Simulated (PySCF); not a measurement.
**Static response to an electric field**

C5H8P2Si.
SMILES with atom numbers: `[CH3:1][c:2]1[p:3][cH:4][cH:5][p:6][c:7]1[SiH3:8]` (hydrogens: H9, H10, H11 on C1; H12 on C4; H13 on C5; H14, H15, H16 on Si8)

Structure used (GFN2-xTB), in Å, numbered top down from 1:
```xyz
16
C5H8P2Si angstrom
C     -1.1275    1.6096    0.6138
C      0.0279    0.7341    0.2059
P      1.5662    1.5805    0.2414
C      2.7150    0.3761   -0.2453
C      2.4849   -0.9329   -0.5779
P      0.9703   -1.7785   -0.6202
C     -0.2133   -0.5806   -0.1349
Si    -1.9795   -1.2877   -0.1275
H     -1.5894    1.2318    1.5256
H     -0.7861    2.6285    0.7967
H     -1.8918    1.6327   -0.1618
H      3.7408    0.7330   -0.2813
H      3.3421   -1.5404   -0.8551
H     -2.8008   -0.5563   -1.0988
H     -1.8927   -2.6991   -0.4972
H     -2.5736   -1.1420    1.2052
```

Level: B3LYP/def2-SVPD (PySCF), static field, nuclei fixed, core orbitals frozen in the response. The polarisability tensor in these axes (au):

```
x   164.98   9.06  -7.39
y     9.06 154.07  17.77
z    -7.39  17.77  92.97
```

Diagonalise the tensor; give its mean and Δα, where Δα² is half the sum of the squared differences of the eigenvalues.

Principal values 87.02, 154.82 and 170.20 au; mean 137.34 au = 20.35 Å³ = 22.64 × 10⁻⁴⁰ C²·m²/J; Δα = 76.66 au (56 % of the mean).

What is the dipole moment, and where does it point?

(-0.02, 0.43, 0.15) D, 0.46 D in size, pointing from the negative to the positive side. Measured along this direction, the outermost atoms are H15 at the negative end and H10 at the positive end.

Sum over states: ᾱ = Σ f/ω², ω in Eh. What share falls to these 8 lowest TDDFT singlets (eV, f)? 4.11, 0.0384; 4.14, 0.0103; 4.24, 0.0078; 4.29, 0.1152; 4.69, 0.0011; 4.76, 0.0010; 4.86, 0.0000; 5.14, 0.2695.

They add up to 14.71 au, 10.7 % of the 137.34 au; the largest single term is 7.54 au, from the state at 5.14 eV. Terms in order: 1.69, 0.45, 0.32, 4.65, 0.04, 0.03, 0.00, 7.54 au. Higher excitations give the rest. The strengths listed sum to 0.443.

Find the Langevin capture rate constant for H3O+ (19.018 u) meeting this molecule (157.987 u), k = 2.342 × 10⁻⁹ cm³/s × √(α in Å³ / reduced mass in u).

The reduced mass is 16.97 u, so k = 2.56 × 10⁻⁹ cm³/s. The formula leaves out the permanent dipole, which adds to the capture rate.

Give the eigenvalues of the traceless quadrupole moment Θ = ½Σq(3rr − r²1), origin at the centre of nuclear charge.

-7.68, -2.12, 9.80 D·Å. The values depend on the origin, since the dipole doesn't vanish. The electronic extent ⟨r²⟩ about the same centre is 1616 bohr², a root-mean-square distance of 2.35 Å for the 82 electrons.

Refractivity n − 1 of an ideal gas of it at 500 K and 1 atm, from the electronic α?

N = p/kT = 1.4678 × 10¹⁹ cm⁻³, so n − 1 = 2π × N × 20.35 × 10⁻²⁴ cm³ = 1877 × 10⁻⁶ at long wavelengths.

Along which axes do the principal values lie, and how far do the nuclei extend along each?

Largest value along (0.85, 0.52, 0.04), where the nuclei span 6.60 Å; middle along (-0.51, 0.81, 0.29), 5.96 Å; least along (0.12, -0.27, 0.96), 2.39 Å. The response follows the extents in order.

Geometry: GFN2-xTB; no solvent, vibrations or thermal averaging.

Cost: the TDDFT B3LYP/def2-SVPD run behind this (16 atoms in its input) needed 2.5 min on one thread (processor not recorded).
